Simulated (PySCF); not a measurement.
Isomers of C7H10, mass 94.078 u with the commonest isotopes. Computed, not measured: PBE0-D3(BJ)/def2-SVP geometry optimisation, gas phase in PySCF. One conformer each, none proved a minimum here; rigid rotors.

Question: Order these by dipole moment, smallest first.
A. 1-methyl-1,4-cyclohexadiene, `CC1=CCC=CC1`
B. `[CH2:1]=[CH:2][C:3](=[CH2:4])/[CH:5]=[CH:6]\[CH3:7]` with C1–C2–C3–C4 174°, C2–C3–C5–C6 -64°
C. `[CH2:1]=[CH:2][C:3]([CH:4]=[CH2:5])=[CH:6][CH3:7]` with C1–C2–C3–C4 10°, C2–C3–C4–C5 -139° (3-ethylidene-1,4-pentadiene)
D. `[CH:1]#[C:2][CH:3]1[CH2:4][CH2:5][CH2:6][CH2:7]1` with C2–C3–C4–C5 119°, C3–C4–C5–C6 29°, C4–C5–C6–C7 -43°, C5–C6–C7–C3 39° (cyclopentylacetylene)

Answer: A (0.24 D), B (0.44 D), C (0.68 D), D (0.93 D).

Question: Order these by rotational constant B, smallest first.
A. `C=C1CC/C1=C/C`
B. `C1=C[C@H]2CC[C@@H]1C2`
C. `[CH:1]#[C:2][CH:3]1[CH2:4][CH2:5][CH2:6][CH2:7]1` with C2–C3–C4–C5 119°, C3–C4–C5–C6 29°, C4–C5–C6–C7 -43°, C5–C6–C7–C3 39°
D. `[CH2:1]=[CH:2][C:3](=[CH2:4])/[CH:5]=[CH:6]\[CH3:7]` with C1–C2–C3–C4 174°, C2–C3–C5–C6 -64°
E. `[CH2:1]=[CH:2]/[CH:3]=[CH:4]\[CH2:5][CH:6]=[CH2:7]` with C1–C2–C3–C4 180°, C3–C4–C5–C6 -114°, C4–C5–C6–C7 -116°
F. `CC1=CCC=CC1` (1-methyl-1,4-cyclohexadiene)

Answer: E (1029 MHz), C (1845 MHz), A (2239 MHz), D (2317 MHz), F (2382 MHz), B (3452 MHz).

Question: Order these by rotational constant C, smallest first.
A. 1-methyl-1,4-cyclohexadiene (`CC1=CCC=CC1`)
B. `[CH2:1]=[CH:2][C:3]([CH:4]=[CH2:5])=[CH:6][CH3:7]` with C1–C2–C3–C4 10°, C2–C3–C4–C5 -139°
C. `[CH:1]#[C:2][CH:3]1[CH2:4][CH2:5][CH2:6][CH2:7]1` with C2–C3–C4–C5 119°, C3–C4–C5–C6 29°, C4–C5–C6–C7 -43°, C5–C6–C7–C3 39°
D. `C1=C[C@H]2CC[C@@H]1C2`
E. `[CH2:1]=[CH:2]/[CH:3]=[CH:4]\[CH2:5][CH:6]=[CH2:7]` with C1–C2–C3–C4 180°, C3–C4–C5–C6 -114°, C4–C5–C6–C7 -116°
F. `C=C1CC/C1=C/C`

Answer: E (981.6 MHz), B (1339 MHz), F (1496 MHz), C (1581 MHz), A (1646 MHz), D (3032 MHz).

| SMILES | point group | Ia (u·Å²) | Ib (u·Å²) | Ic (u·Å²) | κ | μa (D) | μb (D) | μc (D) |
| --- | --- | --- | --- | --- | --- | --- | --- | --- |
| CC1=CCC=CC1 | Cs | 104.11 | 212.13 | 306.95 | -0.54 | 0.23 | 0.08 | 0.00 |
| C#CC1CCCC1 | C1 | 88.09 | 273.98 | 319.66 | -0.87 | 0.92 | 0.01 | 0.15 |
| C=C1CC/C1=C/C | – | 122.10 | 225.71 | 337.78 | -0.44 | 0.15 | 0.31 | 0.01 |
| C1=C[C@H]2CC[C@@H]1C2 | Cs | 127.72 | 146.41 | 166.68 | -0.09 | 0.32 | 0.00 | 0.05 |
| C=CC(=C)/C=C\C | C1 | 156.59 | 218.13 | 309.17 | -0.14 | 0.39 | 0.08 | 0.18 |
| C=C/C=C\CC=C | C1 | 54.61 | 491.21 | 514.85 | -0.99 | 0.08 | 0.04 | 0.12 |
| C=CC(C=C)=CC | C1 | 177.65 | 213.15 | 377.52 | 0.37 | 0.67 | 0.12 | 0.01 |

Cost: 7 timed runs behind this (PBE0-D3(BJ)/def2-SVP geometry optimisation; inputs of 17 atoms) took 33 to 83 s of wall time each (median 61 s), on one thread (processor not recorded).
